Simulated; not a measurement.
A rate constant, worked out

An elementary step of C$_{2}$H$_{7}$BO, closed shell (CH₅B ([BH2][CH3]) + CH₂O ([CH2][O]) → C₂H₇BO ([BH2][O][CH2][CH3]); B–C broken or loosened, B–O, C–C formed or tightened). The start structure is the complex of the reactants, bound by 0.53 eV, and the electronic barrier above it is 0.998 eV by CCSD(T) at an estimated basis limit (MP2 extrapolated from triple and quadruple zeta, plus CCSD(T) − MP2 in triple zeta). Program: an electronic-structure code. Basis: def2-TZVPP and def2-QZVPP. Cores are frozen in the correlated methods. Extrapolation: Hartree–Fock as exp(−7.88 √X), correlation as X^−2.97. Harmonic wavenumbers at PBE0-D4/def2-TZVP, in cm⁻¹:

Start: 100, 199, 277, 372, 456, 522, 663, 811, 955, 959, 1050, 1149, 1186, 1192, 1261, 1315, 1461, 1471, 1487, 1768, 2428, 2495, 3025, 3033, 3093, 3103, 3152.

Saddle: 222i, 213, 314, 405, 463, 654, 710, 759, 855, 908, 1037, 1065, 1150, 1188, 1231, 1311, 1457, 1473, 1484, 1635, 2543, 2633, 3006, 3041, 3103, 3112, 3143.

(1) Work out the transition-state-theory rate constant at 600 K from these numbers alone (harmonic vibrations; rotation, path degeneracy and anharmonicity left out), and the Wigner tunnelling factor. Use 1 cm⁻¹ = 1.2398 × 10⁻⁴ eV and k_B = 8.617 × 10⁻⁵ eV/K.

T1 diagnostic: at most 0.016.

## Answers

(1) Zero-point energies, half the sums: start 38983/2 cm⁻¹ = 2.4166 eV; saddle, real modes only, 38893/2 cm⁻¹ = 2.4111 eV.
Barrier with zero-point energy: 0.998 + 2.4111 − 2.4166 = 0.9925 eV.
k_BT = 0.05170 eV, so the barrier is 19.20 k_BT.
Vibrational partition functions from the zero-point level, ln q = −Σ ln(1 − exp(−hν/k_BT)): start 5.579, saddle 3.806.
k = (k_BT/h) exp(ln q‡ − ln q) exp(−E0/k_BT), with log₁₀(k_BT/h in s⁻¹) = 13.10: log₁₀ k = 13.10 + (-1.773 − 19.20)/2.3026 = 3.99, so k ≈ 9.8 × 10^(3) s⁻¹.
Wigner factor: 1 + (hν‡/k_BT)²/24 = 1 + (0.53)²/24 = 1.01. A change of 1 kcal/mol (0.043 eV) in the barrier would change k by a factor of 2.3 at this temperature.

Labels in which every atom is bracketed show which atoms are joined, not bond orders.

For scale, one of the runs: CCSD(T)/def2-TZVPP, 222 basis functions, launched by `dft run in.yaml --threads 4 --pin off --events-out ev --progress --plain --max-ram 9574MiB`. Hardware: 4 CPU threads of an Arm Neoverse V1, shared host. Wall time 70 s; peak host memory 3.7 GiB.
